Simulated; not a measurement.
Reactions of AlH7O3Si2 (`[OH][Al]([O][SiH3])[O][SiH3]`).

Calculated with an electronic-structure code (gas phase, PBE0-D4/def2-TZVP geometries, no zero-point term in ΔE). CCSD(T)/CBS adds triple-zeta CCSD(T) − MP2 to the extrapolated MP2 energy (def2 sets, frozen cores). This one scheme is used for every species. DFT in def2-TZVPP. def2 core potentials past Kr. For Ge, Sn outer-core shells are correlated without core-valence functions, which leaves a few kJ/mol of doubt a bond. Scalar relativity is left out up to krypton. One conformer a species, not always the lowest.

```tsv
reaction	HF/CBS(def2) (kJ/mol)	PBE-D4 (kJ/mol)	ωB97M-V (kJ/mol)	ωB97X-V (kJ/mol)	CCSD(T)/CBS(def2) (kJ/mol)
`[OH][Al]([O][SiH3])[O][SiH3]` + `O[Si](O)(Cl)Cl` → `O[Si](Cl)(Cl)O[SiH3]` + `[OH][Al]([OH])[O][SiH3]`	6	2	2	2	1
`[OH][Al]([O][SiH3])[O][SiH3]` + `[OH][Ge][OH]` → `[OH][Al]([OH])[O][SiH3]` + `[OH][Ge][O][SiH3]`	6	-1	1	1	0
`[OH][Al]([O][SiH3])[O][SiH3]` + `C=C=C(F)Cl` → `[OH][Al]([F])[O][SiH3]` + `C=C=C(Cl)O[SiH3]`	-28	-40	-37	-36	-43
`[OH][Al]([O][SiH3])[O][SiH3]` + `[OH][Al]([SH])[SH]` → `[SiH3][O][Al]([SH])[SH]` + `[OH][Al]([OH])[O][SiH3]`	-2	-3	-3	-3	-3
`[OH][Al]([O][SiH3])[O][SiH3]` + `OCF` → `FCO[SiH3]` + `[OH][Al]([OH])[O][SiH3]`	36	24	26	26	27
`[OH][Al]([O][SiH3])[O][SiH3]` + `[OH][SnH2][OH]` → `[OH][SnH2][O][SiH3]` + `[OH][Al]([OH])[O][SiH3]`	7	5	4	5	3
`[OH][Al]([O][SiH3])[O][SiH3]` + `[F][SnH3]` → `[SiH3][O][AlH][O][SiH3]` + `[OH][SnH2][F]`	109	94	103	99	99
`[OH][Al]([O][SiH3])[O][SiH3]` + `[SiH3]OCS` → `[SiH3][O][Al]([O][SiH3])[O][SiH3]` + `OCS`	-32	-15	-19	-20	-20
`[OH][Al]([O][SiH3])[O][SiH3]` + `O=[CH][GeH3]` → `O=[CH][GeH2][SiH3]` + `[OH][Al]([OH])[O][SiH3]`	122	63	88	88	86
`[OH][Al]([O][SiH3])[O][SiH3]` + `[F][AlH][SH]` → `[F][AlH][S][SiH3]` + `[OH][Al]([OH])[O][SiH3]`	74	32	47	48	47
```

Largest T1 diagnostic: 0.015, for `[OH][Ge][OH]`.

Wall times of runs on species here (5 to 16 atoms): PBE-D4/def2-TZVPP single point (25 runs), 0.85 to 6.5 s each on 2 to 8 threads, plus one NVIDIA H100 GPU for 2 of the runs; PBE0-D4/def2-TZVP vibrational analysis (22 runs), 22 s to 3 min each on 2 to 8 threads, plus one NVIDIA H100 GPU for one of the runs. They ran on various AMD EPYC, Arm Neoverse and Intel Xeon processors (where recorded). Some hosts and some GPUs were shared, so the times are rough. The program was a development build.
